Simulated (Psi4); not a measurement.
H$_{7}$Ge$_{3}$, charge +1, singlet, geometry from GFN2-xTB (a state made from the parent by changing its charge). Base run: HF/STO-3G in Psi4 1.11.

Here is a job for Psi4.
```
memory 2 GB

molecule {
1 1
Ge    2.10517554    0.54051436   -0.10919546
Ge   -0.00563252   -0.83524461   -0.31411697
Ge   -2.08063601    0.28223317    0.41586544
H     3.14162092    0.62685163    1.04993903
H     2.73953943    1.57426415   -1.08683045
H     0.23661917   -1.17295556   -1.78334654
H     0.57347034   -2.02605648    0.44626259
H    -3.15341794   -0.74232271    0.24126009
H    -2.26261313    1.47000286   -0.47692958
H    -1.88024295    0.67012238    1.84794890
}

set {
  basis sto-3g
  stability_analysis check
  scf_type pk
}

energy('scf')
print_variables()
```

The bond that is stretched is that between atoms 4 and 1. A test that says stable can miss a lower solution.

Each row names what was changed in the base input (with any setting that the change needs).

```tsv
change	ΔE vs base (mEh)	<S^2>
base	0.000	0.000
stability_analysis = follow; reference = uhf	0.000	0.000
bond × 1.25	59.795	0.000
stability_analysis = follow; reference = uhf; bond × 1.25	59.795	0.000
bond × 1.5	144.4	0.000
stability_analysis = follow; reference = uhf; bond × 1.5	117.8	0.635
bond × 1.8	234.5	0.000
stability_analysis = follow; reference = uhf; bond × 1.8	138.0	0.922
bond × 2.2	310.6	0.000
stability_analysis = follow; reference = uhf; bond × 2.2	143.3	0.993
bond × 3.0	362.5	0.000
stability_analysis = follow; reference = uhf; bond × 3.0	144.1	1.001
```

Psi4 reported an instability in these rows: stability_analysis = follow; reference = uhf; bond × 1.5; stability_analysis = follow; reference = uhf; bond × 1.8; stability_analysis = follow; reference = uhf; bond × 2.2; stability_analysis = follow; reference = uhf; bond × 3.0 (restricted rows aren't judged here).

Where a bond breaks into two radicals, a solution with restricted orbitals usually stops being the lowest and lies too high; an unrestricted one lies lower at the price of spin contamination, which <S^2> shows.
